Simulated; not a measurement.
Reactions of CClFInN (`N#[C][In]([F])[Cl]`).

Calculated with an electronic-structure code (gas phase, PBE0-D4/def2-TZVP geometries, no zero-point term in ΔE). CCSD(T)/CBS adds triple-zeta CCSD(T) − MP2 to the extrapolated MP2 energy (def2 sets, frozen cores). This one scheme is used for every species. Functionals use def2-TZVPP. B3LYP here is the variant with VWN-RPA as its local correlation; programs differ in this. Elements past krypton have def2 core potentials. For Ga, In outer-core shells are correlated without core-valence functions, which leaves a few kJ/mol of doubt a bond. Scalar relativity is left out up to krypton. Each species was taken in one conformer, which may not be the lowest.

```tsv
reaction	CCSD/CBS(def2) (kJ/mol)	r2SCAN-D4 (kJ/mol)	B3LYP-D4 (kJ/mol)	CCSD(T)/CBS(def2) (kJ/mol)
`N#[C][In]([F])[Cl]` + tert-butanol → `CC(C)(C)[O][In]([F])[Cl]` + `C#N`	-4	-7	-7	-9
`N#[C][In]([F])[Cl]` + CH₃OH → `C[O][In]([F])[Cl]` + `C#N`	7	3	4	5
`N#[C][In]([F])[Cl]` + HCl → `N#[C][In]([Cl])[Cl]` + H–F	-63	-56	-57	-63
`N#[C][In]([F])[Cl]` + `[F][Al]([F])[Cl]` → `[F][In]([Cl])[Cl]` + `N#[C][Al]([F])[F]`	14	12	9	14
`N#[C][In]([F])[Cl]` + `C[Si](C)(Cl)C#N` → `[CH3][In]([F])[C]#N` + `C[Si](Cl)(Cl)C#N`	18	18	17	16
`N#[C][In]([F])[Cl]` + H–F → `N#[C][In]([F])[F]` + HCl	65	58	59	65
`N#[C][In]([F])[Cl]` + `[Cl][Ga-]1([Cl])[O]C=CC=[O+]1` → `[F][In-]1([Cl])[O]C=CC=[O+]1` + `N#[C][Ga]([Cl])[Cl]`	17	26	26	17
`N#[C][In]([F])[Cl]` + `CC1C[SiH2]1` → `C[C@H]1[SiH2][C@@H]1C#N` + `[F][InH][Cl]`	9	-7	-6	9
`N#[C][In]([F])[Cl]` + silanol → `[F][In]([Cl])[O][SiH3]` + `C#N`	-14	-11	-12	-15
`N#[C][In]([F])[Cl]` + `CC([SiH3])BCl` → `N#[C][In]([Cl])[Cl]` + `CC([SiH3])BF`	-108	-103	-106	-104
```

Largest T1 diagnostic: 0.018, for `[F][In-]1([Cl])[O]C=CC=[O+]1`.

Wall-clock times of runs on species here (2 to 17 atoms): PBE0-D4/def2-TZVPP single point (26 runs), 0.15 to 6 s each on 2 to 4 threads, plus one NVIDIA H100 GPU for 3 of the runs; PBE0-D4/def2-TZVP vibrational analysis (23 runs), 1.2 s to 4.8 min each on 2 to 4 threads, plus one NVIDIA H100 GPU for 3 of the runs. They ran on various AMD EPYC, Arm Neoverse and Intel Xeon processors (where recorded). Some hosts and some GPUs were shared with other jobs. The program was a development build.
